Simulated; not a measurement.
acetic acid (C$_{2}$H$_{4}$O$_{2}$), singlet, at a GFN2-xTB geometry. Base run: SVWN5/6-311G**.

Here is a job for the program.
Input:
```yaml
crystal:
  periodic: [false, false, false]
  atoms:
    - {symbol: C, position_ang: [-0.00315599, 0.15499744, 0.00211695]}
    - {symbol: O, position_ang: [0.17039265, 1.34242476, 0.01690963]}
    - {symbol: O, position_ang: [-1.22753391, -0.39207402, 0.00355055]}
    - {symbol: H, position_ang: [-1.90744240, 0.29943580, 0.01779441]}
    - {symbol: C, position_ang: [1.07040744, -0.89412184, -0.01979608]}
    - {symbol: H, position_ang: [2.04770176, -0.42261924, -0.02046975]}
    - {symbol: H, position_ang: [0.96302272, -1.53432562, 0.85236222]}
    - {symbol: H, position_ang: [0.95033928, -1.51055050, -0.90729357]}
basis:
  gaussian:
    orbitals: 6-311G__.json
hamiltonian:
  xc: {name: SVWN5}
```
The basis file holds 6-311G** in the JSON format of the Basis Set Exchange.

Variants of this job, named by their change:

```json
[
 {"change": "base", "ΔE vs base (kcal/mol)": "0.000"},
 {"change": "lower_state_search = full", "ΔE vs base (kcal/mol)": "0.000"},
 {"change": "fitting.mean_field = def2-universal-JKFIT", "ΔE vs base (kcal/mol)": "…"},
 {"change": "point_charge = charge:0.5 position_ang:-3.1447, -1.7525, 3.7675", "ΔE vs base (kcal/mol)": "0.375"},
 {"change": "final_grid = 6, 12, 29", "ΔE vs base (kcal/mol)": "-0.002"},
 {"change": "accuracy = high", "ΔE vs base (kcal/mol)": "0.002"},
 {"change": "final_grid = 14, 28, 59", "ΔE vs base (kcal/mol)": "0.000"},
 {"change": "point_charge = charge:-1.0 position_ang:-0.375, 1.6333, 4.8227", "ΔE vs base (kcal/mol)": "0.64"},
 {"change": "point_charge = charge:1.0 position_ang:-1.4208, -5.3432, 0.4191", "ΔE vs base (kcal/mol)": "0.147"},
 {"change": "lower_state_search = off", "ΔE vs base (kcal/mol)": "0.000"},
 {"change": "final_grid = 10, 20, 41", "ΔE vs base (kcal/mol)": "0.000"}
]
```

Q: What belongs in the gaps?

A: 
- fitting.mean_field = def2-universal-JKFIT, ΔE vs base (kcal/mol): -0.048
